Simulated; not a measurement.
Fm+, configuration [Rn] 5f12 7s0.75 6f0.25 (fractional occupations, a model configuration). Calculated with a radial shooting solver on a logarithmic mesh with Libxc functionals: scalar-relativistic Kohn-Sham, PBE, spin-unpolarised, spherical densities, point nucleus.

Local quantities along the radius. ELF = 1/(1 + alpha^2) is the electron localisation function; alpha = (tau - tau_W)/tau_unif compares the Pauli kinetic energy density with that of the uniform gas. tau is taken from the large components.

| r (bohr) | ELF | alpha |
|---|---|---|
| 0.00102 | 1.000 | 0.01947 |
| 0.00145 | 0.999 | 0.02488 |
| 0.002078 | 0.999 | 0.03424 |
| 0.002955 | 0.997 | 0.05126 |
| 0.004202 | 0.993 | 0.08660 |
| 0.006022 | 0.971 | 0.1735 |
| 0.008563 | 0.861 | 0.4024 |
| 0.01218 | 0.523 | 0.9556 |
| 0.01745 | 0.336 | 1.406 |
| 0.02482 | 0.557 | 0.8909 |
| 0.03557 | 0.749 | 0.5793 |
| 0.05058 | 0.549 | 0.9072 |
| 0.07191 | 0.368 | 1.311 |
| 0.1031 | 0.681 | 0.6837 |
| 0.1466 | 0.487 | 1.027 |
| 0.2084 | 0.440 | 1.127 |
| 0.2987 | 0.704 | 0.6479 |
| 0.4247 | 0.311 | 1.490 |
| 0.6088 | 0.608 | 0.8025 |
| 0.8657 | 0.511 | 0.9779 |
| 1.231 | 0.472 | 1.057 |
| 1.764 | 0.476 | 1.049 |
| 2.509 | 0.165 | 2.247 |
| 3.596 | 0.064 | 3.816 |
| 5.113 | 0.032 | 5.541 |
| 7.27 | 0.000 | 48.31 |
| 10.42 | 0.001 | 25.90 |
| 14.82 | 0.001 | 31.40 |
| 21.07 | 0.000 | 112.3 |

On this mesh the ELF has minima near r = 0.017, 0.072, 0.17, 0.42, 1.0 bohr, which separate the shells, and maxima near 0.036 (0.75), 0.10 (0.68), 0.30 (0.70), 0.73 (0.62), 1.5 (0.52).

Time and hardware: the calculation behind this took 0.24 s (wall time) on one thread (processor not recorded).
